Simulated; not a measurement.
Reactions of `[GaH2][GaH][GeH3]`.

Computed with an electronic-structure code on PBE0-D4/def2-TZVP structures; ΔE is electronic, products minus reactants. CCSD(T)/CBS adds triple-zeta CCSD(T) − MP2 to the extrapolated MP2 energy (def2 sets, frozen cores). This one scheme is used for every species. DFT in def2-TZVPP. For Ga, Ge outer-core shells are correlated without core-valence functions, which leaves a few kJ/mol of doubt a bond. Scalar relativity is left out up to krypton. Each species was taken in one conformer, which may not be the lowest.

```tsv
reaction	r2SCAN-D4 (kJ/mol)	HF/CBS(def2) (kJ/mol)	ωB97X-V (kJ/mol)	CCSD(T)/CBS(def2) (kJ/mol)
`[GaH2][GaH][GeH3]` + `CBS` → `CB[S][GeH3]` + `[GaH2][GaH2]`	5	-6	0	5
`[GaH2][GaH][GeH3]` + `BO` → `O[BH][GaH][GeH3]` + `[GaH3]`	65	68	60	68
`[GaH2][GaH][GeH3]` + `N[SiH2]F` → `F[SiH2][NH][GeH3]` + `[GaH2][GaH2]`	42	21	32	37
`[GaH2][GaH][GeH3]` + `[SiH3][SiH2]S` → `[SiH3][SiH2][S][GeH3]` + `[GaH2][GaH2]`	-6	-13	-10	-6
`[GaH2][GaH][GeH3]` + `C=C(N)O` → `C=[C](N)[GaH2]` + `[OH][GaH][GeH3]`	-60	-55	-63	-74
`[GaH2][GaH][GeH3]` + H₂ → `[GaH2][GaH2]` + GeH₄	27	-6	16	27
```

Largest T1 diagnostic: 0.014, for `[OH][GaH][GeH3]`.

Wall-clock times of runs on species here (2 to 12 atoms): PBE0-D4/def2-TZVPP single point (16 runs), 0.05 to 5.5 s each; PBE0-D4/def2-TZVP vibrational analysis (14 runs), 0.15 s to 2.6 min each. They ran on 2 to 4 threads of various AMD EPYC, Arm Neoverse and Intel Xeon processors (where recorded). Some hosts were shared, and the program was a development build.
